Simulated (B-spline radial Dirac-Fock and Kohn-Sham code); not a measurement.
Energy-loss ionisation edge O1 of Ra

System: atomic radium, [Rn] 7s2. Method: the first Born approximation with generalised oscillator strengths from a Dirac-Hartree-Slater potential (longitudinal and transverse terms; continuum final states only, so no white lines or fine structure). Computed with a radial B-spline solver. The edge is taken at 254.0 eV (tabulated value).

Partial cross sections σ(β, Δ) in barn, integrated over a window Δ above the edge and up to the collection semi-angle β, for parallel illumination:

| E₀ (kV) | β (mrad) | Δ = 25 eV | Δ = 50 eV | Δ = 100 eV | Δ = 200 eV | Δ = 300 eV |
| --- | --- | --- | --- | --- | --- | --- |
| 80 | 5 | 110 | 197 | 329 | 482 | 562 |
| 80 | 10 | 184 | 331 | 554 | 830 | 986 |
| 80 | 20 | 344 | 584 | 931 | 1350 | 1600 |
| 80 | 50 | 1310 | 2110 | 3210 | 4320 | 4810 |
| 100 | 20 | 346 | 580 | 911 | 1310 | 1540 |
| 100 | 50 | 1230 | 2000 | 3100 | 4260 | 4770 |
| 120 | 5 | 108 | 195 | 328 | 489 | 578 |
| 120 | 20 | ? | ? | ? | ? | ? |
| 120 | 100 | 1240 | 2040 | 3310 | 4980 | 5920 |
| 200 | 5 | 104 | 188 | 319 | 484 | 579 |
| 200 | 50 | 888 | 1470 | 2370 | 3510 | 4100 |
| 300 | 5 | 103 | 187 | 318 | 485 | 584 |
| 300 | 20 | 472 | 762 | 1150 | 1560 | 1760 |
| 300 | 50 | 723 | 1200 | 1950 | 2930 | 3480 |

Question: Give the row for 120 kV and 20 mrad.

Answer: 353 b for 25 eV, 586 b for 50 eV, 909 b for 100 eV, 1290 b for 200 eV, 1510 b for 300 eV.
